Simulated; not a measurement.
Reactions of F$_{2}$GeH$_{4}$OSi (`[OH][Ge]([F])([F])[SiH3]`).

Program: an electronic-structure code. Geometries: PBE0-D4/def2-TZVP. ΔE: electronic, gas phase. CBS: MP2 limit from def2 TZ/QZ plus the TZ coupled-cluster correction, frozen cores. This one scheme is used for every species. Functionals use def2-TZVPP. B3LYP here is the variant with VWN-RPA as its local correlation; programs differ in this. For Ge, Se outer-core shells are correlated without core-valence functions, which leaves a few kJ/mol of doubt a bond. Scalar relativity is left out up to krypton. One conformer a species, not always the lowest.

| reaction | CCSD(T)/CBS(def2) (eV) |
| --- | --- |
| `[OH][Ge]([F])([F])[SiH3]` + `CC[SeH]` → `[OH][GeH]([F])[F]` + `[SiH3]CC[SeH]` | 0.31 |
| `[OH][Ge]([F])([F])[SiH3]` → `[OH][GeH]([F])[F]` + `[SiH2]` | ? |
| `[OH][Ge]([F])([F])[SiH3]` → `[F][GeH]([F])[O][SiH3]` | -0.79 |
| `[OH][Ge]([F])([F])[SiH3]` + H₂ → `[OH][GeH]([F])[SiH3]` + H–F | ? |
| `[OH][Ge]([F])([F])[SiH3]` + HCl → `[F][Ge]([F])([SiH3])[Cl]` + H₂O | -0.31 |
| `[OH][Ge]([F])([F])[SiH3]` + `CBNC` → `[CH3][Ge]([OH])([F])[F]` + `CNB[SiH3]` | 0.23 |
| `[OH][Ge]([F])([F])[SiH3]` → `[F][Ge][F]` + `O[SiH3]` | 0.18 |
| `[OH][Ge]([F])([F])[SiH3]` + `NC(O)(O)F` → `NC(O)(F)O[SiH3]` + `[OH][GeH]([F])[F]` | ? |
| `[OH][Ge]([F])([F])[SiH3]` + SiH₄ → `[F][Ge]([F])([SiH3])[SiH3]` + H₂O | 0.40 |
| `[OH][Ge]([F])([F])[SiH3]` + `O[SiH]` → `[SiH]O[SiH3]` + `[OH][GeH]([F])[F]` | -0.75 |

Task: Fill in the missing values. (Estimate.)

Result: the program gave: `[OH][Ge]([F])([F])[SiH3]` → `[OH][GeH]([F])[F]` + `[SiH2]`: +2.67 eV; `[OH][Ge]([F])([F])[SiH3]` + H₂ → `[OH][GeH]([F])[SiH3]` + H–F: +0.64 eV; `[OH][Ge]([F])([F])[SiH3]` + `NC(O)(O)F` → `NC(O)(F)O[SiH3]` + `[OH][GeH]([F])[F]`: -0.62 eV.

Largest T1 diagnostic: 0.016, for `O[SiH]`.

Wall-clock times of runs on species here (2 to 12 atoms): PBE0-D4/def2-TZVPP single point (23 runs), 0.05 to 5.5 s each on 2 to 4 threads; PBE0-D4/def2-TZVP relaxation (23 runs), 0.15 s to 2.7 min each on 2 to 4 threads; PBE0-D4/def2-TZVP vibrational analysis (20 runs), 0.15 s to 3.8 min each on 2 to 4 threads; CCSD(T)/def2-TZVPP single point (22 runs), 0.1 s to 9.9 min each on 2 to 4 threads, plus one NVIDIA H100 GPU for one of the runs. They ran on various AMD EPYC and Arm Neoverse processors (where recorded). Some hosts and some GPUs were shared, and the program was a development build.
